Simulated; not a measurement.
Species: the radium ion Ra13+. Configuration: [Xe] 4f14 5d7 (the NIST ground configuration).

Calculated with a radial shooting solver on a logarithmic mesh with Libxc functionals: non-relativistic Kohn-Sham, PBE, spin-polarised, spherical densities, point nucleus; open shells are filled with parallel spins first (spin-orbit coupling, left out, can overturn this in heavy ions); relativity is left out, which matters for an element this heavy.

Energy parts (eV):
total: -627210.82
kinetic: 627089.22
electron-nucleus: -1473067.60
Hartree: 229589.19
exchange-correlation: -10821.64

Orbitals (lengths in bohr, moments of r in powers of bohr; <r^-3> diverges for s and p1/2; r(90%) holds 90 % of the orbital's charge):
orbital  occ.  eigenvalue (eV)      <r>       <r^4>  <r^-3>  r(90%)
1s up       1        -91777.54  0.01719   3.923e-07       -  0.0305
1s down     1        -91777.53  0.01719   3.923e-07       -  0.0305
2s up       1        -15925.78  0.07207  0.00006188       -   0.110
2s down     1        -15925.12  0.07207  0.00006188       -   0.110
2p up       3        -15388.80  0.06081  0.00003846   24480  0.0980
2p down     3        -15388.28  0.06081  0.00003846   24480  0.0980
3s up       1        -4094.691   0.1801    0.002022       -   0.262
3s down     1        -4094.399   0.1801    0.002021       -   0.262
3p up       3        -3834.950   0.1710    0.001763    5482   0.254
3p down     3        -3834.662   0.1710    0.001763    5482   0.254
3d up       5        -3350.131   0.1485    0.001138   991.8   0.229
3d down     5        -3349.679   0.1485    0.001138   991.8   0.229
4s up       1        -1149.785   0.3875     0.04055       -   0.552
4s down     1        -1149.328   0.3875     0.04049       -   0.552
4p up       3        -1032.111   0.3879     0.04221    1381   0.559
4p down     3        -1031.611   0.3879     0.04213    1381   0.558
4d up       5        -813.5460   0.3865     0.04527   227.3   0.571
4d down     5        -812.9285   0.3863     0.04514   227.3   0.571
4f up       7        -512.9569   0.3787     0.05069   56.35   0.588
4f down     7        -512.2787   0.3782     0.05029   56.42   0.587
5s up       1        -394.2208   0.8010      0.7033       -    1.12
5s down     1        -390.9204   0.8002      0.7024       -    1.12
5p up       3        -349.3882   0.8340      0.8419   328.1    1.18
5p down     3        -346.0310   0.8336      0.8429   329.6    1.18
5d up       5        -270.9182   0.9161       1.278   46.58    1.31
5d down     2        -267.5548   0.9172       1.290   46.61    1.32
6s up       0        -188.4071    1.499       8.229       -    2.07
6s down     0        -186.8056    1.505       8.358       -    2.08
6p up       0        -170.9025    1.581       10.25   103.9    2.19
6p down     0        -169.4463    1.587       10.42   102.6    2.19

The highest occupied level is 5d down at -267.55 eV. For comparison, the ionisation energy in NIST's Atomic Spectra Database is 274 eV (theoretical). In exact Kohn-Sham theory the highest level is minus the ionisation energy, but local and semilocal functionals leave it too shallow, through self-interaction and a potential that decays too fast; potentials with the right tail come closer. Virial ratio -V/T = 2.00019. Summed over all electrons, <r^2> = 18.69 bohr^2, which gives a Langevin (diamagnetic) susceptibility term of -14.8 x 10^-6 cm^3/mol. The density falls to 0.001 e/bohr^3 at r = 2.12 bohr. The electron density at the nucleus is 4.91e+05 e/bohr^3. The spin density at the nucleus is -2.838 e/bohr^3 (1s -0.125, 2s -0.593, 3s -0.577, 4s 0.471, 5s -2.012).

The run behind this took 0.2 s of wall time on one thread (processor not recorded).
